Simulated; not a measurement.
Ti(OEt)2(NMe2)2 (C₈H₂₂N₂O₂Ti). Charge 0, multiplicity 3. Geometry r2SCAN-D4/def2-SVP, that of the neutral singlet; atoms count from 1.

```xyz
35

Ti   -0.2413    0.1535   -0.0277
O     1.0267   -0.3118   -1.2213
C     1.8605   -1.3092   -1.7369
C     2.2052   -2.3668   -0.6992
H     1.3707   -1.7822   -2.6125
H     2.7875   -0.8338   -2.1168
H     2.8680   -3.1356   -1.1282
H     2.7172   -1.9092    0.1639
H     1.2904   -2.8551   -0.3264
O    -1.7909    0.6907   -0.7949
C    -2.4011    1.2094   -1.9407
C    -1.4535    2.0956   -2.7335
H    -2.7633    0.3777   -2.5790
H    -3.2981    1.7862   -1.6387
H    -1.9416    2.4923   -3.6385
H    -1.1191    2.9463   -2.1176
H    -0.5618    1.5237   -3.0378
N     0.4985    1.5066    1.0728
C     1.8927    1.8521    1.1968
C    -0.3871    2.3400    1.8513
H     2.0818    2.9089    0.9120
H     2.5056    1.2125    0.5437
H     2.2574    1.7307    2.2389
H    -1.4378    2.0517    1.6834
H    -0.1835    2.2540    2.9396
H    -0.2875    3.4134    1.5843
N    -0.6274   -1.3140    1.1202
C    -1.5797   -2.3043    0.6745
C    -0.0532   -1.6072    2.4085
H    -1.1183   -3.3095    0.5626
H    -2.0104   -2.0204   -0.3004
H    -2.4247   -2.4137    1.3872
H     0.6369   -0.8054    2.7129
H    -0.8327   -1.7038    3.1947
H     0.5141   -2.5634    2.4027
```

At PBE0-D4/def2-SVP a singlet of charge 0 lies 3.21 eV below the triplet at the same geometry.

Question: Estimate the Mulliken populations of the heavy atoms from the PBE0/def2-SVP orbitals of the program.

Answer: 
| atom | charge (e) | spin (α − β) | d electrons |
| --- | --- | --- | --- |
| Ti1 | 0.97 | 0.88 | 2.33 |
| O2 | -0.58 | 0.03 | – |
| C3 | 0.19 | 0.00 | – |
| C4 | -0.14 | 0.00 | – |
| O10 | -0.58 | 0.03 | – |
| C11 | 0.19 | 0.00 | – |
| C12 | -0.15 | 0.00 | – |
| N18 | -0.52 | 0.49 | – |
| C19 | 0.07 | -0.04 | – |
| C20 | 0.07 | -0.04 | – |
| N27 | -0.52 | 0.43 | – |
| C28 | 0.07 | -0.03 | – |
| C29 | 0.07 | -0.03 | – |
Mulliken values depend strongly on the basis.

Question: Where does the spin sit?

Answer: Summed by element: Ti 0.88, O 0.06, C -0.13, H 0.26, N 0.93, of 2 unpaired in all. Largest on single atoms: Ti1 0.88, N18 0.49, N27 0.43.

Question: And the Mayer bond orders between heavy atoms (over 0.3)?

Answer: Ti1–O2 0.94 (1.80 Å); Ti1–O10 0.94 (1.81 Å); Ti1–N18 0.67 (1.89 Å); Ti1–N27 0.74 (1.90 Å); O2–C3 1.01 (1.40 Å); C3–C4 1.08 (1.52 Å); O10–C11 1.01 (1.40 Å); C11–C12 1.08 (1.52 Å); N18–C19 1.00 (1.44 Å); N18–C20 0.99 (1.44 Å); N27–C28 0.98 (1.44 Å); N27–C29 1.00 (1.44 Å).
